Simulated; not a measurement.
Consider the formal exchange of groups at the Si–C bond: `C/N=C\[SiH3]` + `NC(N)=CO` → `NC(N)=C[SiH3]` + `C/N=C/O`.

Computed with an electronic-structure code on PBE0-D4/def2-TZVP structures; ΔE is electronic, products minus reactants. CCSD(T)/CBS is the MP2 limit (def2-TZVPP, def2-QZVPP) plus CCSD(T) − MP2 in def2-TZVPP, frozen cores. Double bonds are as drawn, so ΔE can hold a change between cis and trans. DFT in def2-TZVPP. Each species was taken in one conformer, which may not be the lowest.

Problem. Is it downhill or uphill in electronic energy at CCSD(T)/CBS, and by how much? (Best estimate.)

Solution. The program gave: Downhill: ΔE = -28.3 kcal/mol.

Problem. What do these levels give: PBE-D4, B2PLYP, MP2/def2-QZVPP, HF/CBS(def2), MP2/CBS(def2), CCSD/CBS(def2)? (Estimate.)

Solution. Computed: PBE-D4 -29.9, B2PLYP -30.3, MP2/def2-QZVPP -30.9, HF/CBS(def2) -31.6, MP2/CBS(def2) -30.8, CCSD/CBS(def2) -28.3 kcal/mol.

Largest T1 diagnostic among the species: 0.013.

From PBE to PBE0 (25 % exact exchange), in def2-TZVPP and without D4, ΔE moves by −1.0 kcal/mol.

Wall times of runs on species here (9 to 13 atoms): PBE-D4/def2-TZVPP single point (4 runs), 1.2 to 3.6 s each; CCSD(T)/def2-TZVPP single point (4 runs), 21 s to 8.3 min each. They ran on 2 to 4 threads of various Arm Neoverse and Intel Xeon processors. The hosts were shared, so the times are rough. The program was a development build.
